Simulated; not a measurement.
```yaml
crystal:
  periodic: [false, false, false]
  atoms:
    - {symbol: C, position_ang: [0.500036, 1.600838, -0.739811]}
    - {symbol: C, position_ang: [0.132716, -0.211695, -0.503698]}
    - {symbol: O, position_ang: [0.333440, -1.237141, -1.613021]}
    - {symbol: Ga, position_ang: [-0.708935, -1.647997, 1.352605]}
    - {symbol: H, position_ang: [1.424494, 1.996584, 0.187684]}
    - {symbol: H, position_ang: [0.957436, 1.851991, -2.001256]}
    - {symbol: H, position_ang: [-0.634756, 2.324362, -0.494158]}
    - {symbol: H, position_ang: [0.612819, -2.599945, 2.435549]}
    - {symbol: H, position_ang: [-2.617238, -2.077011, 1.376119]}
basis:
  gaussian: {orbitals: cc-pVTZ}
magnetization: {spin_polarized: true, initial_magnetization: 3}
hamiltonian: {xc: {name: revPBE}, dispersion: d4}
output: {forces: true}
```

```sh
$ dft run in.yaml --threads 2 --pin off --events-out ev --progress --plain --max-ram 4352MiB
```

Q: How does the program answer? (An estimate is asked.)

A: The calculation gave: The program refused the input.
```
Error: a molecule whose nuclei and cores have a total charge of 56 cannot have a net charge of 0 together with 3 unpaired electrons
```
